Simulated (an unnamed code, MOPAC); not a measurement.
System: 2-methyl-N-silylpropan-2-amine, C4H13NSi, charge 0, multiplicity 1. SMILES: CC(C)(C)N[SiH3]

Atoms: C1, C2, C3, C4, N5, Si6, H7, H8, H9, H10, H11, H12, H13, H14, H15, H16, H17, H18, H19. Bonds: C1-C2, C1-H7, C1-H8, C1-H9, C2-C3, C2-C4, C2-N5, C3-H10, C3-H11, C3-H12, C4-H13, C4-H14, C4-H15, N5-Si6, N5-H16, Si6-H17, Si6-H18, Si6-H19.

Bond lengths (Å) and angles (degrees) optimised at PM6 with MOPAC; PM7 with MOPAC; PBE/6-31G* with the unnamed code, each started from the B3LYP-D3(BJ)/def2-TZVP structure (unnamed code) of the last column. A row stands for all coordinates that are equal there; 11 of 43 kinds are shown. 6-31G* holds six Cartesian d functions. No wavenumbers were computed at PBE/6-31G*, so these may be saddle points.

```json
[
 {"coordinate": "C1-C2", "PM6": "1.544", "PM7": "1.550", "PBE/6-31G*": "1.545", "B3LYP-D3(BJ)/def2-TZVP": "1.536"},
 {"coordinate": "C1-H7", "PM6": "1.094", "PM7": "1.094", "PBE/6-31G*": "1.105", "B3LYP-D3(BJ)/def2-TZVP": "1.092"},
 {"coordinate": "C1-H8", "PM6": "1.096", "PM7": "1.093 to 1.097", "PBE/6-31G*": "1.103", "B3LYP-D3(BJ)/def2-TZVP": "1.091"},
 {"coordinate": "C2-C3", "PM6": "1.544", "PM7": "1.553", "PBE/6-31G*": "1.541", "B3LYP-D3(BJ)/def2-TZVP": "1.531"},
 {"coordinate": "C2-C4", "PM6": "1.539", "PM7": "1.542", "PBE/6-31G*": "1.538", "B3LYP-D3(BJ)/def2-TZVP": "1.530"},
 {"coordinate": "C2-N5", "PM6": "1.494", "PM7": "1.480", "PBE/6-31G*": "1.479", "B3LYP-D3(BJ)/def2-TZVP": "1.471"},
 {"coordinate": "C3-H11", "PM6": "1.094 to 1.098", "PM7": "1.094", "PBE/6-31G*": "1.106", "B3LYP-D3(BJ)/def2-TZVP": "1.093"},
 {"coordinate": "C4-H13", "PM6": "1.098", "PM7": "1.098", "PBE/6-31G*": "1.103", "B3LYP-D3(BJ)/def2-TZVP": "1.090"},
 {"coordinate": "C1-C2-C3", "PM6": "109.7", "PM7": "108.0", "PBE/6-31G*": "109.8", "B3LYP-D3(BJ)/def2-TZVP": "109.8"},
 {"coordinate": "C1-C2-C4", "PM6": "109.7", "PM7": "109.3", "PBE/6-31G*": "109.8", "B3LYP-D3(BJ)/def2-TZVP": "109.7"},
 {"coordinate": "C1-C2-N5", "PM6": "108.6", "PM7": "112.8", "PBE/6-31G*": "111.0", "B3LYP-D3(BJ)/def2-TZVP": "110.6"}
]
```

A range marks coordinates that this level makes unequal.

Mean signed difference of all 18 bond lengths from B3LYP-D3(BJ)/def2-TZVP: PM6 0.004 Å, PM7 0.004 Å, PBE/6-31G* 0.014 Å.
